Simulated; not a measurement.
## Energy profile

The step: AlHCl₂ ([Cl][AlH][Cl]) + C₂H₄ (C=C) → C₂H₅AlCl₂ ([CH3][CH2][Al]([Cl])[Cl]); bonds formed: Al1–C5, H2–C6; bonds broken: Al1–H2 (atoms numbered as in the saddle structure below).

```
atom    x (Å)    y (Å)    z (Å)
 Al1  -0.2054  -1.1098   0.3512
  H2   1.3445  -0.8163  -0.1493
 Cl3  -1.1981  -2.3644  -1.0094
 Cl4  -0.2629  -1.4507   2.4228
  C5  -0.6333   0.8990  -0.0670
  C6   0.7180   0.7833  -0.4037
  H7  -1.3761   0.8907  -0.8559
  H8  -0.9041   1.3521   0.8793
  H9   1.0264   0.6811  -1.4380
 H10   1.4909   1.1351   0.2702
```

Electronic energies by CCSD(T) at an estimated basis limit (MP2 extrapolated from triple and quadruple zeta, plus CCSD(T) − MP2 in triple zeta), on PBE0-D4/def2-TZVP structures; C$_{2}$H$_{5}$AlCl$_{2}$, closed shell; no counterpoise correction. Program: an electronic-structure code. Basis: def2-TZVPP and def2-QZVPP. Cores are frozen in the correlated methods. Extrapolation: Hartree–Fock as exp(−7.88 √X), correlation as X^−2.97.

(1) Give the profile in eV, counted from the separated reactants. (An estimate is asked for; the value comes from the calculation.)

T1 diagnostic: at most 0.013. The start structure is not quite a true minimum (one mode of 50i cm⁻¹).

## Answers

(1) By the calculation:
```tsv
point	eV
separated: AlHCl$_{2}$ (linked as [Cl][AlH][Cl]; Al1, H2, Cl3, Cl4; singlet) + C$_{2}$H$_{4}$ (linked as [CH2][CH2]; C5, C6, H7, H8, H9, H10; singlet)	0.000
start structure	-0.500
saddle	0.297
end structure	-1.469
```

For scale, one of the runs: CCSD(T)/def2-TZVPP, 258 basis functions, launched by `dft run in.yaml --threads 4 --pin off --events-out ev --progress --plain --max-ram 9574MiB`. Hardware: 4 CPU threads of an Intel Xeon Platinum 8488C, shared host. Wall time 87 s; peak host memory 5.5 GiB.
